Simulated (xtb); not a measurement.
xtb was given this input:
```
$ xtb coord --gfn 1 --json

# file coord
$coord
      6.2471130878       0.2143965153      -0.0207842095  c
      3.8972924145       0.0107188100      -0.8615990270  c
      3.4015434771      -0.3692373103      -3.3186996791  f
      1.6361625976       0.1811145076       0.8034426677  c
      1.7578305544       0.5163876758       3.0540795535  o
     -0.5091491365      -0.0782708120      -0.4833702297  o
     -2.7488053341       0.0570991331       0.9459780763  c
     -4.7245375623      -0.2988995685      -0.7301419298  o
     -7.1051888149      -0.1938748644       0.4541098427  c
      6.5668122859       0.5182660257       1.9606000951  h
      7.8435290192       0.0833053448      -1.2707831822  h
     -2.8581937182       1.9214640938       1.8901721189  h
     -2.7148173058      -1.4160922552       2.4318306675  h
     -7.2920903631      -1.6712768271       1.8943291762  h
     -8.4916439662      -0.4942038595      -1.0313580002  h
     -7.4200813057       1.6512104868       1.3420829268  h
$end
```

Q: What Mulliken charges in atom order does xtb 6.7.1 with GFN1-xTB give?

A: C1 -0.08, C2 0.23, F3 -0.23, C4 0.57, O5 -0.54, O6 -0.38, C7 0.42, O8 -0.44, C9 0.17, H10 0.07, H11 0.07, H12 0.03, H13 0.03, H14 0.02, H15 0.05, H16 0.02

Q: What dipole moment does GFN1-xTB give?

A: 1.79 D

Q: What total energy does GFN1-xTB give?

A: -33.5591 Eh
